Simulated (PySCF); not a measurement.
# Correlation energy of Pd⁺ (palladium, charge +1)

[Kr] 4d9, 2D determinant. Calculation: PySCF 2.14, in aug-cc-pwCVTZ-PP with ECP28MDF; scalar relativity through the core potential. Frozen: 4s2 4p6; 9 electrons correlated.

```csv
level,correlation energy (mhartree)
CCSD,-295.00
(T),-11.82
CCSD(T),-306.82
```

Diagnostics: T1 = 0.0037, D1 = 0.0115, largest double amplitude 0.021.

Problem. Is a single reference adequate?

Solution. Yes, within this model without spin-orbit coupling: T1 lies below 0.03 and no double amplitude reaches 0.07.

The PySCF run behind this needed 97 s of wall time on 2 threads of Intel Xeon Platinum 8375C. The host was shared with other jobs, which can slow a run. Work shared with other runs, such as the integrals, isn't counted.
